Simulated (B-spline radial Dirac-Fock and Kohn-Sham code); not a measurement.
## Form factor and incoherent scattering function of Ag¹⁶⁺

System: the Ag¹⁶⁺ ion in the configuration [Ar] 3d10 4s2 4p1.

These are calculated numbers from a radial B-spline solver; the model is configuration-average Dirac-Fock orbitals. f₀ is the Fourier transform of the spherical electron density, S the Waller-Hartree incoherent function, and s = sin θ/λ.

```
s (Å⁻¹)      f₀       S
      0  31.000   0.000
   0.05  30.909   0.106
   0.06  30.869   0.152
   0.07  30.822   0.205
   0.09  30.707   0.336
   0.11  30.564   0.497
   0.13  30.395   0.685
   0.15  30.201   0.897
   0.18  29.864   1.257
   0.21  29.477   1.658
   0.25  28.891   2.241
    0.3  28.063   3.018
   0.36  26.964   3.976
   0.43  25.589   5.080
   0.51  23.965   6.288
   0.61  21.953   7.715
   0.72  19.848   9.207
   0.86  17.401  11.015
   1.03  14.787  13.047
   1.22  12.309  15.066
   1.46   9.835  17.261
   1.74   7.823  19.402
   2.07   6.392  21.422
```

f₀ starts at the number of electrons, 31, and has fallen to half at s ≈ 0.98 Å⁻¹. The sum of ⟨r²⟩ over the electrons is 4.964 bohr².
